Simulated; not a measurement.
Reaction (ligand exchange at the Si–C bond): `O[SiH](O)C[SiH](O)Cl` + `[SiH3]S` → `O[SiH](O)S[SiH3]` + `C[SiH](O)Cl`

Calculated with an electronic-structure code (gas phase, PBE0-D4/def2-TZVP geometries, no zero-point term in ΔE). CCSD(T)/CBS adds triple-zeta CCSD(T) − MP2 to the extrapolated MP2 energy (def2 sets, frozen cores). Functionals use def2-TZVPP. One conformer a species, not always the lowest.

```
         level  ΔE (kJ/mol)
       PBE0-D4        -37.8
        B2PLYP        -40.1
MP2/def2-QZVPP        -40.0
 MP2/CBS(def2)        -41.4
```

Q: What does CCSD(T)/CBS give? (Estimate.)

A: The calculation gave: -37.2 kJ/mol. The listed levels differ from it by -0.6, -2.9, -2.8, -4.2 kJ/mol.

Largest T1 diagnostic among the species: 0.012.

In def2-TZVPP, CCSD(T) changes the Hartree–Fock value by +16.2 kJ/mol (the triples alone add +1.4 kJ/mol) and MP2 changes it by +12.0 kJ/mol. The D4 term adds +7.0 kJ/mol with B3LYP and +4.1 kJ/mol with PBE0; it sums over pairs of atoms, weighted by their polarisabilities, and B3LYP, whose exchange is more repulsive, gets the larger term.

B3LYP here is the variant with VWN-RPA as its local correlation; programs differ in this.

CCSD(T)/CBS has its own doubt, a few kJ/mol and more with outer-core shells, so smaller differences from it don't rank the levels.

Wall-clock times of runs on species here (6 to 14 atoms): PBE0-D4/def2-TZVPP single point (4 runs), 2.4 to 9.5 s each on 2 to 4 threads, plus one NVIDIA H100 GPU for one of the runs; PBE0-D4/def2-TZVP vibrational analysis (3 runs), 28 s to 2.9 min each on 2 to 4 threads. The processor was AMD EPYC 7R13 (where recorded). Some hosts and some GPUs were shared, and the program was a development build.
